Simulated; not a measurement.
The same molecule with X = O, S, Se, Te. PBE0-D4/def2-TZVP geometries, multiplicity 1.

Elements past krypton have def2 core potentials. Scalar relativity is left out up to krypton.

```tsv
X	molecule	mean X–C bond length / Å	mean X–Si bond length / Å	HOMO energy (PBE/def2-TZVPP) / eV	LUMO energy (ωB97M-V/def2-TZVPP) / eV	size of the dipole moment (ωB97M-V/def2-TZVPP) / D
O	`C=C1O[SiH2]1`	1.402	1.690	-5.77	0.82	2.13
S	`C=C1[SiH2]S1`	1.790	2.114	-5.59	1.07	1.56
Se	`C=C1[SiH2][Se]1`	1.951	2.250	-5.47	0.93	1.54
```

(1) Give the row for X = Te, `C=C1[SiH2][Te]1`. (Estimate.)

Results:

(1) The program gave:
```json
{"X": "Te", "molecule": "`C=C1[SiH2][Te]1`", "mean X–C bond length / Å": "2.158", "mean X–Si bond length / Å": "2.454", "HOMO energy (PBE/def2-TZVPP) / eV": "-5.19", "LUMO energy (ωB97M-V/def2-TZVPP) / eV": "0.54", "size of the dipole moment (ωB97M-V/def2-TZVPP) / D": "1.28"}
```

From O to Te the mean X–C bond length rises at each step, by 0.756 Å in all; the mean X–Si bond length rises at each step, by 0.764 Å in all; the HOMO energy (PBE/def2-TZVPP) rises at each step, by 0.58 eV in all; the LUMO energy (ωB97M-V/def2-TZVPP) isn't monotonic: highest at S, lowest at Te. Bonds lengthen as the atom grows down the group. Dipoles are sizes alone, and their direction can turn along the series.

Spin–orbit coupling is left out; it splits and shifts lone-pair levels of the heavy atoms by tenths of an eV.

Positive LUMOs are unbound, so they and the gaps depend on the basis.

Wall-clock times of runs on species here (8 atoms): PBE0-D4/def2-TZVPP single point (4 runs), 2.8 to 6 s each; B97M-V/def2-TZVPP single point (4 runs), 8 to 18 s each; wB97M-V/def2-TZVPP single point (4 runs), 10 to 21 s each; PBE0-D4/def2-TZVP relaxation (4 runs), 25 to 46 s each; PBE0-D4/def2-TZVP vibrational analysis (4 runs), 96 s to 3.5 min each. They ran on 2 threads of AMD EPYC 9B14 or Arm Neoverse V1. The hosts were shared with other jobs. The program was a development build.
